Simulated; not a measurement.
Reactions of BBrCl$_{2}$, SMILES `ClB(Cl)Br`.

Program: an electronic-structure code. Geometries: PBE0-D4/def2-TZVP. ΔE: electronic, gas phase. CCSD(T)/CBS adds triple-zeta CCSD(T) − MP2 to the extrapolated MP2 energy (def2 sets, frozen cores). This one scheme is used for every species, atoms too. Double bonds are as drawn, so ΔE can hold a change between cis and trans. DFT in def2-TZVPP. No spin–orbit coupling; open shells (•) take unrestricted orbitals. Spin–orbit coupling would lower the free atoms: a little for B, Cl; clearly for Br. def2 core potentials past Kr. Bonds to Br, I, In are less sure, by a few kJ/mol each and by 10 to 20 or more in all where they break to atoms, as the def2 sets lack core-valence functions. Scalar relativity is left out up to krypton. Each species was taken in one conformer, which may not be the lowest.

```json
{"reaction": "`ClB(Cl)Br` + `CO[Si](C)(O)Br` → `CB(Cl)Br` + `CO[Si](O)(Cl)Br`", "PBE0-D4 (kJ/mol)": "-24", "ωB97X-V (kJ/mol)": "-27", "CCSD(T)/CBS(def2) (kJ/mol)": "-27"}
{"reaction": "`ClB(Cl)Br` → B• + Br• + 2 Cl•", "PBE0-D4 (kJ/mol)": "1325", "ωB97X-V (kJ/mol)": "1295", "CCSD(T)/CBS(def2) (kJ/mol)": "1292"}
{"reaction": "`ClB(Cl)Br` + `O=C[SiH2]O[SiH3]` → `[SiH3]OB(Cl)Br` + `O=C[SiH2]Cl`", "PBE0-D4 (kJ/mol)": "-44", "ωB97X-V (kJ/mol)": "-42", "CCSD(T)/CBS(def2) (kJ/mol)": "-41"}
{"reaction": "`ClB(Cl)Br` + HCl → `ClB(Cl)Cl` + HBr", "PBE0-D4 (kJ/mol)": "-11", "ωB97X-V (kJ/mol)": "-12", "CCSD(T)/CBS(def2) (kJ/mol)": "-7"}
{"reaction": "`ClB(Cl)Br` + `[Cl][InH][I]` → `ClBBr` + `[Cl][In]([Cl])[I]`", "PBE0-D4 (kJ/mol)": "-25", "ωB97X-V (kJ/mol)": "-29", "CCSD(T)/CBS(def2) (kJ/mol)": "-34"}
{"reaction": "`ClB(Cl)Br` + H₂ → `ClBCl` + HBr", "PBE0-D4 (kJ/mol)": "45", "ωB97X-V (kJ/mol)": "40", "CCSD(T)/CBS(def2) (kJ/mol)": "45"}
{"reaction": "`ClB(Cl)Br` + `O[SiH3]` → `[SiH3]OB(Cl)Br` + HCl", "PBE0-D4 (kJ/mol)": "-56", "ωB97X-V (kJ/mol)": "-61", "CCSD(T)/CBS(def2) (kJ/mol)": "-62"}
{"reaction": "`ClB(Cl)Br` + `F/C=C/Br` → `ClBCl` + `F/C(Br)=C/Br`", "PBE0-D4 (kJ/mol)": "126", "ωB97X-V (kJ/mol)": "123", "CCSD(T)/CBS(def2) (kJ/mol)": "128"}
{"reaction": "`ClB(Cl)Br` + CH₄ → `CB(Cl)Br` + HCl", "PBE0-D4 (kJ/mol)": "68", "ωB97X-V (kJ/mol)": "66", "CCSD(T)/CBS(def2) (kJ/mol)": "66"}
{"reaction": "`ClB(Cl)Br` → `Cl[B]Br`• + Cl•", "PBE0-D4 (kJ/mol)": "496", "ωB97X-V (kJ/mol)": "502", "CCSD(T)/CBS(def2) (kJ/mol)": "501"}
```

Largest T1 diagnostic: 0.014, for `O=C[SiH2]O[SiH3]`.

Wall-clock times of runs on species here (2 to 13 atoms): PBE0-D4/def2-TZVPP single point (20 runs), 0.05 to 9 s each on 2 to 4 threads, plus one NVIDIA H100 GPU for 2 of the runs; wB97X-V/def2-TZVPP single point (20 runs), 0.15 to 14 s each on 2 to 4 threads, plus one NVIDIA H100 GPU for 2 of the runs; CCSD(T)/def2-TZVPP single point (20 runs), 0.1 s to 3.3 min each on 2 to 4 threads, plus one NVIDIA H100 GPU for 4 of the runs; PBE0-D4/def2-TZVP relaxation (20 runs), 0.15 to 78 s each on 2 to 4 threads, plus one NVIDIA H100 GPU for 2 of the runs; PBE0-D4/def2-TZVP vibrational analysis (16 runs), 0.15 s to 3.1 min each on 2 to 4 threads. They ran on various AMD EPYC and Arm Neoverse processors (where recorded). Some hosts and some GPUs were shared with other jobs. The program was a development build.
